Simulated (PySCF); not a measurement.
C2H12OSi3

C2H12OSi3 is a small molecule, neutral, singlet. The structure, one conformer, was relaxed in the gas phase by PBE0-D3(BJ)/def2-SVP. No frequency run checks that it is a minimum.

SMILES: C[Si](O)([SiH3])C[SiH3]

Coordinates in Å:
```
Si1     0.563   -0.223   -0.158
Si2     2.451    1.022   -0.767
C3      0.673   -0.781    1.631
C4     -1.002    0.803   -0.408
Si5    -2.604   -0.118   -0.069
O6      0.556   -1.533   -1.206
H7      3.713    0.231   -0.616
H8      2.350    1.495   -2.184
H9      2.557    2.231    0.114
H10     1.589   -1.369    1.797
H11     0.694    0.085    2.313
H12    -0.188   -1.409    1.912
H13    -0.964    1.696    0.241
H14    -1.019    1.162   -1.451
H15    -2.601   -1.434   -0.790
H16    -3.804    0.649   -0.523
H17    -2.751   -0.409    1.391
H18    -0.232   -2.085   -1.197
```

Shieldings: GIAO PBE0/pcSseg-1. Shifts are against computed references at the same level: C TMS (σ 184.4 ppm), H TMS (σ 31.27 ppm), Si TMS (σ 352.0 ppm). Core levels by delta-SCF with SCAN, pcX-2 on the ionised atom and pcseg-1 elsewhere, spin-free X2C (2p3/2 is the spin-free 2p value less a third of a first-order spin-orbit splitting); from the vacuum level, for chosen atoms.

**Question.** Give the shieldings and core levels atom by atom.

**Answer.** 
```json
{"atoms": "Si1", "bonded to": "2 C + 1 O + 1 Si", "σ (ppm)": "332.8", "δ (ppm)": "19.2", "core level (eV)": "2p3/2 106.63"}
{"atoms": "Si2", "bonded to": "1 Si + 3 H", "σ (ppm)": "459.4", "δ (ppm)": "-107.4", "core level (eV)": "2p3/2 106.19"}
{"atoms": "C3", "bonded to": "1 Si + 3 H", "σ (ppm)": "181.2", "δ (ppm)": "3.2", "core level (eV)": "1s 290.09"}
{"atoms": "C4", "bonded to": "2 Si + 2 H", "σ (ppm)": "188.8", "δ (ppm)": "-4.4", "core level (eV)": "1s 289.83"}
{"atoms": "Si5", "bonded to": "1 C + 3 H", "σ (ppm)": "428.6", "δ (ppm)": "-76.6", "core level (eV)": "-"}
{"atoms": "O6", "bonded to": "1 Si + 1 H", "σ (ppm)": "296.4", "δ (ppm)": "-", "core level (eV)": "1s 538.11"}
{"atoms": "H7 H8 H9", "bonded to": "1 Si", "σ (ppm)": "27.88", "δ (ppm)": "3.39", "core level (eV)": "-"}
{"atoms": "H10 H11 H12", "bonded to": "1 C", "σ (ppm)": "30.97", "δ (ppm)": "0.30", "core level (eV)": "-"}
{"atoms": "H13", "bonded to": "1 C", "σ (ppm)": "31.60", "δ (ppm)": "-0.34", "core level (eV)": "-"}
{"atoms": "H14", "bonded to": "1 C", "σ (ppm)": "31.14", "δ (ppm)": "0.13", "core level (eV)": "-"}
{"atoms": "H15 H16 H17", "bonded to": "1 Si", "σ (ppm)": "27.34", "δ (ppm)": "3.93", "core level (eV)": "-"}
{"atoms": "H18", "bonded to": "1 O", "σ (ppm)": "30.21", "δ (ppm)": "1.06", "core level (eV)": "-"}
```

Values are those of this one static structure, with the three H of a rotating XH3 group averaged; atoms that internal rotation interchanges would show their mean in an NMR spectrum.

**Question.** Which of Si1, Si2 holds its core electrons tightest, and by how much against the loosest?

**Answer.** Si1 (bonded to 2 C + 1 O + 1 Si), by 0.44 eV over Si2 (bonded to 1 Si + 3 H).

**Question.** By CAM-B3LYP/def2-SVPD (TDDFT singlets, Tamm-Dancoff triplets, ionisation by delta-SCF), where does absorption start, and what does vertical ionisation take?

**Answer.** The lowest singlet lies at 6.81 eV (f 0.025), the strongest of the first 6 at 7.93 eV (f 0.357), the lowest triplet at 6.14 eV; vertical ionisation takes 9.58 eV.

Cost: 3 timed runs behind this (inputs of 18 atoms) needed 36 s to 3.6 min of wall time each, on one thread of Arm Neoverse V1. For example: PBE0/pcSseg-1 NMR shielding, 36 s; TDDFT CAM-B3LYP/def2-SVPD, 3.6 min. The times give a sense of scale, and aren't a controlled comparison. The hosts were shared with other jobs, which can slow a run.
